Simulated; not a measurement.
Ru+, 43 electrons, occupied as [Kr] 4d7.

Method: Dirac Kohn-Sham, PBEsol, spin-unpolarised, spherical densities, finite nucleus; open shells fill j = l - 1/2 first; Fermi nuclear charge, rms radius 4.4809 fm; computed with a radial shooting solver on a logarithmic mesh with Libxc functionals.

Energy parts (eV):
total: -123237.416
kinetic: 128228.717
electron-nucleus: -297887.295
Hartree: 49989.916
exchange-correlation: -3568.754

Orbitals (lengths in bohr, moments of r in powers of bohr; <r^-3> diverges for s and p1/2; r(max) is where P^2 peaks; r(90%) holds 90 % of the orbital's charge):
orbital  occ.  eigenvalue (eV)  <r^-3>   r(max)  r(90%)  small-component weight
1s1/2       2        -21919.44       -  0.02172  0.0600                2.58e-02
2s1/2       2        -3157.187       -   0.1231   0.225                5.34e-03
2p1/2       2        -2918.401       -  0.09549   0.202                5.35e-03
2p3/2       4        -2787.597    2800  0.09949   0.209                5.16e-03
3s1/2       2        -561.6751       -   0.3620   0.595                1.46e-03
3p1/2       2        -469.0305       -   0.3487   0.598                1.40e-03
3p3/2       4        -446.8331   482.0   0.3583   0.613                1.35e-03
3d3/2       4        -282.6715   72.02   0.2993   0.609                1.24e-03
3d5/2       6        -278.3454   68.32   0.3021   0.614                1.22e-03
4s1/2       2         -83.5809       -   0.9144    1.49                3.47e-04
4p1/2       2         -56.0351       -   0.9662    1.65                2.95e-04
4p3/2       4         -52.6502   73.47   0.9914    1.69                2.81e-04
4d3/2       4         -12.6988   5.721    1.209    2.64                1.49e-04
4d5/2       3         -12.3665   5.353    1.221    2.68                1.46e-04
5s1/2       0         -10.4441       -    2.585    4.50                4.23e-05
5p1/2       0          -6.1529       -    3.220    5.81                2.55e-05
5p3/2       0          -5.9363   4.715    3.318    5.96                2.42e-05

The highest occupied level is 4d5/2 at -12.366 eV. The density falls to 0.001 e/bohr^3 at r = 3.82 bohr. For comparison, the ionisation energy in NIST's Atomic Spectra Database is 16.8 eV (semi-empirical). In exact Kohn-Sham theory the highest level is minus the ionisation energy, but local and semilocal functionals leave it too shallow, through self-interaction and a potential that decays too fast; potentials with the right tail come closer. The electron density at the nucleus is 1.099e+05 e/bohr^3.

Beside tabulated values, note that spin-unpolarised runs miss the spin-polarisation part of the exchange energy of open shells.

The run behind this took 0.14 s (wall time) on one thread (processor not recorded).
